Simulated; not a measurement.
Valence configurations of At I. Method: scalar-relativistic Kohn-Sham, SCAN, spin-unpolarised, spherical densities, finite nucleus; meta-GGA in the generalised Kohn-Sham scheme; Fermi nuclear charge, rms radius 5.5391 fm; computed with a radial shooting solver on a logarithmic mesh with Libxc functionals. Energies are relative to [Hg] 6p5; eigenvalues in eV.

\begin{tabular}{lrrrrr}
valence & E (eV) & e(4f) & e(5d) & e(6p) & e(6s) \\ \hline
[Hg] 6p5 & 0.000 & -196.41 & -40.396 & -6.936 & -19.880 \\
[Xe] 4f14 5d10 6s1 6p6 & 13.167 & -198.14 & -42.009 & -7.568 & -20.925 \\
[Xe] 4f14 5d9 6s2 6p6 & 35.191 & -203.05 & -44.930 & -7.963 & -21.928 \\
[Xe] 4f13.5 5d10 6s2 6p5.5 & 97.262 & -207.11 & -43.748 & -7.483 & -20.987 \\
[Xe] 4f13 5d10 6s2 6p6 & 199.65 & -217.96 & -47.147 & -8.026 & -22.084 \\
\end{tabular}

NIST lists [Hg] 6p5 as the ground configuration; this level of theory agrees among the configurations tried. The energies are those of spherical spin-averaged densities, not of single terms.

Timing: 5 timed runs behind this took 0.16 to 0.17 s of wall time each (median 0.16 s), on one thread (processor not recorded).
